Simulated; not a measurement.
Basis-set extrapolation for C2H6BFN, SMILES `[CH2]N(C)BF` radical (PBE0-D4/def2-TZVP geometry, frozen core, the Gaussian-basis code of the program). Multiplicity 2, UHF reference.

|  | def2-TZVPP | def2-QZVPP |
| --- | --- | --- |
| HF | -257.957815 | -257.969920 |
| MP2 correlation | -0.876080 | -0.942370 |
| CCSD(T) correlation | -0.947677 | not run |

Energies in hartree. Use E(X) = E(∞) + A·exp(−7.88·√X) for Hartree–Fock and E(X) = E(∞) + B·X^(−2.97) for correlation, with X = 3 and 4, and add CCSD(T) minus MP2 of the smaller set to the MP2 limit.

**Question.** What is the CCSD(T) energy at the basis-set limit?

**Answer.** HF limit: -257.969920 + (-0.012105) × 0.13774 = -257.97159. MP2 limit: -0.942370 + (-0.066290) × 0.74074 = -0.99147. Higher-order term: -0.947677 − (-0.876080) = -0.07160. Total: -259.03466 hartree, 3.51 eV below CCSD(T)/def2-TZVPP.

Wall-clock times of runs on this molecule (11 atoms): PBE0-D4/def2-TZVPP single point, 4.2 s; MP2/def2-QZVPP single point, 25 s; PBE0-D4/def2-TZVP relaxation, 28 s; CCSD(T)/def2-TZVPP single point, 12 min. They ran on 4 threads (processor not recorded). The program was a development build.
